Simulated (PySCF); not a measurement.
GeH₅MgN. Atoms are numbered in the order given.

```xyz
8

Mg    -0.2151     1.0675    -0.7433
N     -0.5168     2.5999    -1.8114
H     -0.8852     3.4946    -1.4999
H     -0.3402     2.6897    -2.8084
Ge     0.2033    -1.0198     0.7104
H      1.1623    -2.0435     0.0535
H      0.8394    -0.6966     2.0851
H     -1.0815    -1.8206     1.0364
```

Geometry: PBE0-D3(BJ)/def2-SVP. Other conformers were not sampled.

These are CAM-B3LYP/def2-TZVPD (PySCF) values and carry that method's errors.

Mulliken values depend strongly on the basis, most of all with diffuse functions as here. ESP charges are fitted to the potential on shells at 1.4 to 2.0 van der Waals radii. Atomic charges (e):

| atom | Mulliken | ESP fit | meta-Löwdin | IAO |
|---|---|---|---|---|
| Mg1 | 0.43 | 1.14 | 1.26 | 1.40 |
| N2 | -0.50 | -1.57 | -1.11 | -1.29 |
| H3 | 0.13 | 0.45 | 0.19 | 0.24 |
| H4 | 0.13 | 0.45 | 0.19 | 0.24 |
| Ge5 | -0.21 | -0.69 | -0.37 | -0.35 |
| H6 | 0.01 | 0.08 | -0.05 | -0.08 |
| H7 | 0.01 | 0.07 | -0.05 | -0.08 |
| H8 | 0.01 | 0.07 | -0.05 | -0.08 |
